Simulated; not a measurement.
Reactions of C2H7NSSi (`C=C(N)S[SiH3]`).

Isolated molecules relaxed with PBE0-D4/def2-TZVP; ΔE leaves out vibrations. CCSD(T)/CBS is the MP2 limit (def2-TZVPP, def2-QZVPP) plus CCSD(T) − MP2 in def2-TZVPP, frozen cores. This one scheme is used for every species. DFT in def2-TZVPP. B3LYP here is the variant with VWN-RPA as its local correlation; programs differ in this. For Ge outer-core shells are correlated without core-valence functions, which leaves a few kJ/mol of doubt a bond. Scalar relativity is left out up to krypton. One conformer a species, not always the lowest.

| reaction | PBE0-D4 (kJ/mol) | ωB97M-V (kJ/mol) | B3LYP-D4 (kJ/mol) | MP2/CBS(def2) (kJ/mol) | CCSD(T)/CBS(def2) (kJ/mol) |
| --- | --- | --- | --- | --- | --- |
| `C=C(N)S[SiH3]` + H₂ → `C=CS[SiH3]` + NH₃ | -49 | -53 | -51 | -52 | -59 |
| `C=C(N)S[SiH3]` + CH₃OH → `C=C(N)OC` + `[SiH3]S` | -7 | -11 | -7 | 4 | -3 |
| `C=C(N)S[SiH3]` + `[NH2][AlH][Cl]` → `[SiH3][NH][AlH][Cl]` + `C=C(N)S` | 17 | 11 | 10 | 14 | 11 |
| `C=C(N)S[SiH3]` + `C=[CH][GeH3]` → `C=[C]([SiH3])[GeH3]` + `C=C(N)S` | 58 | 57 | 56 | 58 | 56 |
| `C=C(N)S[SiH3]` → `C=C(N)S` + `[SiH2]` | 310 | 292 | 292 | 322 | 298 |
| `C=C(N)S[SiH3]` + `N=CO` → `O/C=N/[SiH3]` + `C=C(N)S` | 19 | 14 | 11 | 16 | 15 |
| `C=C(N)S[SiH3]` → `[SiH3]C1NCS1` | 130 | 129 | 144 | 134 | 130 |

Largest T1 diagnostic: 0.014, for `O/C=N/[SiH3]`.

Wall times of runs on species here (2 to 12 atoms): PBE0-D4/def2-TZVPP single point (16 runs), 0.05 to 5.5 s each; PBE0-D4/def2-TZVP vibrational analysis (15 runs), 0.15 s to 3.6 min each. They ran on 2 to 4 threads of various AMD EPYC and Arm Neoverse processors (where recorded). Some hosts were shared, so the times are rough. The program was a development build.
